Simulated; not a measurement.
All-electron atom: the uranium ion U39+ in [Kr] 4d10 4f7. Calculated with a radial shooting solver on a logarithmic mesh with Libxc functionals: non-relativistic Kohn-Sham, PBE, spin-polarised, spherical densities, point nucleus; open shells are filled with parallel spins first (spin-orbit coupling, left out, can overturn this in heavy ions); relativity is left out, which matters for an element this heavy.

Radial electron density D(r) = 4 pi r^2 rho(r):

| r (bohr) | D(r) (e/bohr) | spin D(r) |
|---|---|---|
| 0.001759 | 15.80 | -0.000290 |
| 0.002272 | 23.99 | -0.000441 |
| 0.002935 | 35.44 | -0.000651 |
| 0.003821 | 51.08 | -0.000942 |
| 0.004936 | 69.55 | -0.00129 |
| 0.006377 | 89.40 | -0.00169 |
| 0.008303 | 107.5 | -0.00215 |
| 0.01073 | 117.8 | -0.00268 |
| 0.01385 | 118.4 | -0.00356 |
| 0.01804 | 112.4 | -0.00539 |
| 0.0233 | 111.8 | -0.00850 |
| 0.0301 | 127.6 | -0.0113 |
| 0.0392 | 156.3 | -0.00377 |
| 0.05063 | 171.0 | 0.0514 |
| 0.06541 | 158.6 | 0.284 |
| 0.08517 | 145.4 | 1.15 |
| 0.11 | 157.6 | 3.63 |
| 0.1433 | 154.4 | 9.42 |
| 0.1851 | 110.9 | 18.1 |
| 0.239 | 91.13 | 25.2 |
| 0.3113 | 99.80 | 23.8 |
| 0.4021 | 68.61 | 13.9 |
| 0.5194 | 21.96 | 4.52 |
| 0.6763 | 2.636 | 0.652 |
| 0.8736 | 0.1122 | 0.0377 |
| 1.128 | 0.001262 | 0.000608 |

D(r) has 4 maxima, at r = 0.0123, 0.0506, 0.125, 0.301 bohr, and minima at 0.0210, 0.0845, 0.232 bohr, inside which lie 1.91, 11.49, 30.71 electrons.

The calculation behind this needed 0.18 s of wall time on one thread (processor not recorded).
